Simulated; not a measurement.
One change: `[BH2][AlH][O][SiH3]` becomes `[BH2][AlH][OH]`.

PBE0-D4/def2-TZVP geometries, multiplicity 1. Each molecule was computed in one conformer, which needn't be the lowest.

| property | `[BH2][AlH][O][SiH3]` |
| --- | --- |
| HOMO–LUMO gap (B3LYP/def2-TZVPP) / eV | 4.60 |
| ideal-gas entropy at 298 K and 1 bar (rigid rotor, harmonic PBE0-D4/def2-TZVP) / J/(mol·K) | 386 |
| HOMO–LUMO gap (PBE0/def2-TZVPP) / eV | 4.97 |
| zero-point energy (PBE0-D4/def2-TZVP) / kJ/mol | 146.0 |
| size of the dipole moment (PBE/def2-TZVPP) / D | 0.80 |
| HOMO energy (PBE0/def2-TZVPP) / eV | -7.48 |

(1) Give the same properties after the change, and the shifts. (Best estimate.)

Results:

(1) Computed: 
```tsv
property	`[BH2][AlH][OH]`	shift
HOMO–LUMO gap (B3LYP/def2-TZVPP) / eV	4.76	0.16
ideal-gas entropy at 298 K and 1 bar (rigid rotor, harmonic PBE0-D4/def2-TZVP) / J/(mol·K)	298	-88
HOMO–LUMO gap (PBE0/def2-TZVPP) / eV	5.14	0.17
zero-point energy (PBE0-D4/def2-TZVP) / kJ/mol	103.9	-42.1
size of the dipole moment (PBE/def2-TZVPP) / D	0.72	-0.08
HOMO energy (PBE0/def2-TZVPP) / eV	-7.50	-0.02
```

The zero-point energy changes by -42.1 kJ/mol with -9 modes. Dipoles are sizes alone; their direction can turn. Modes under 60 cm⁻¹, often nearly free rotors, make the harmonic entropy too high.

B3LYP here is the variant with VWN-RPA as its local correlation; programs differ in this.

Wall-clock times of runs on species here (7 to 10 atoms): PBE0-D4/def2-TZVPP single point (2 runs), 1.8 to 3.2 s each; PBE0-D4/def2-TZVP relaxation (2 runs), 9 to 21 s each; PBE0-D4/def2-TZVP vibrational analysis (2 runs), 46 s to 2.2 min each. They ran on 2 threads of Arm Neoverse V1 or Arm Neoverse V2. The hosts were shared, so the times are rough. The program was a development build.
